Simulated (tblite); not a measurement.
Task: Give a GFN2-xTB geometry of `CN1CCN[SiH2]1`.

Result: 
```
atom  x, y, z in Å
C1     2.0481   -0.3792   -0.1140
N2     0.6657   -0.1283    0.1679
C3    -0.2734   -0.8795   -0.6322
C4    -1.6661   -0.4979   -0.1382
N5    -1.5912    0.9086    0.1958
Si6   -0.0111    1.3570    0.7090
H7     2.3162   -0.1214   -1.1478
H8     2.6608    0.2148    0.5595
H9     2.2787   -1.4382    0.0403
H10   -0.0920   -1.9542   -0.5143
H11   -0.1685   -0.6320   -1.6996
H12   -2.4198   -0.6665   -0.9146
H13   -1.9305   -1.1096    0.7357
H14   -2.4333    1.2784    0.6029
H15    0.2851    1.4630    2.1429
H16    0.3237    2.5941   -0.0047
```

Any rigid rotation of these coordinates is as good. Atoms count from 1 in this order. N5 (silicon-bound nitrogen) has angles 123.5°, 114.0° and 111.7°, sum 349.2°, 0.25 Å off the plane of its three neighbours. N2 (silicon-bound nitrogen) has angles 126.4°, 115.3° and 111.6°, sum 353.2°, 0.23 Å off the plane of its three neighbours. Si6 (SiH2 silicon) has angles from 92.4° to 119.7°. The 5-membered ring N2–C3–C4–N5–Si6 has internal angles of 92.4° to 111.7° (sum 528°, against 540° for a flat polygon); it is puckered, 0.15 Å rms from its mean plane, widest ring torsion 36°.

Bonds between heavy atoms (Å): C1–N2 1.433, N2–C3 1.444, C3–C4 1.526, C4–N5 1.448, N5–Si6 1.721, N2–Si6 1.720.

The geometry is computed with GFN2-xTB (gas phase).

Point group: C1 (no symmetry element, even within 0.4 Å). Its GFN2-xTB frequencies are all real (lowest 116 cm⁻¹). The numbers are those of one conformer (C1–N2–C3–C4 178°, N2–C3–C4–N5 36°, C3–C4–N5–Si6 -30°, C4–N5–Si6–N2 12°).

Wall times with 16 atoms in the input: GFN2-xTB geometry optimisation, 0.36 s; GFN2-xTB harmonic vibrations run, 0.47 s. They ran on one thread of Arm Neoverse V1. The times give a sense of scale, and aren't a controlled comparison. The hosts were shared with other jobs, which can slow a run.
